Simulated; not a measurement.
Spin states of [WF6]+, started from a rough parent molecule geometry. Each multiplicity (2, 4) was relaxed separately from this start (or a copy with other small noise):

```xyz
7

W      0.0221     0.0043    -0.0046
F      1.0918    -0.4179    -1.3742
F     -1.1114     0.4499     1.3831
F     -1.1626     0.7695    -1.1604
F     -0.8895    -1.5753    -0.1910
F      0.8755     1.5812     0.1777
F      1.1740    -0.8116     1.1695
```

Charge 1. Energies are electronic, without zero-point terms. Only these multiplicities were tried. The multiplicity alone is fixed; the spatial state is the one that the search reached.

Problem. Which multiplicity is lowest with PBE0/def2-TZVP with def2 ECPs (unrestricted), and by how much?

Solution. Doublet < quartet. The doublet lies lowest; the quartet follows 95.9 kcal/mol above it.

| state | ΔE (kcal/mol) | <S²> | point group | bonding | Hessian |
|---|---|---|---|---|---|
| doublet | 0.0 | 0.75 | C2v | same bonds, six-coordinate with largest angles of 180° and 163° | minimum |
| quartet | 95.9 | 3.76 | C2v | same bonds, six-coordinate with largest angles of 172° and 172° | minimum |

- doublet: distances W1–F2 1.767 Å, W1–F3 2.397 Å, W1–F4 1.802 Å, W1–F5 1.799 Å, W1–F6 1.799 Å, W1–F7 1.802 Å; angles at W1 73, 73, 81, 81, 87, 87, 87, 87, 99, 99, 107, 107, 146, 163, 180°.
- quartet: distances W1–F2 2.117 Å, W1–F3 1.871 Å, W1–F4 1.789 Å, W1–F5 1.871 Å, W1–F6 2.116 Å, W1–F7 1.789 Å; angles at W1 61, 61, 83, 83, 83, 83, 99, 99, 99, 99, 111, 128, 149, 172, 172°.

Spin–orbit coupling is left out, which matters for heavy atoms.
